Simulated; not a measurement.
Results of a calculation; reference values are marked as such.
At III, configuration [Xe] 4f14 5d10 6p3 5f2 (not the ground configuration). Code: a radial shooting solver on a logarithmic mesh with Libxc functionals. Model: scalar-relativistic Kohn-Sham, r2SCAN, spin-polarised, spherical densities, finite nucleus; open shells are filled with parallel spins first (spin-orbit coupling, left out, can overturn this in heavy ions); meta-GGA in the generalised Kohn-Sham scheme; Fermi nuclear charge, rms radius 5.5391 fm.

X-ray form factor f0, the Fourier transform of the density (f0(0) = 83):

sin(theta)/lambda (1/angstrom),f0 (electrons)
0.05,81.835
0.1,78.928
0.15,75.253
0.2,71.388
0.25,67.572
0.3,63.897
0.4,57.075
0.5,51.047
0.6,45.896
0.8,37.900
1,31.845
1.25,25.793
1.5,21.192
2,15.827

The calculation behind this took 0.3 s (wall time) on one thread (processor not recorded).
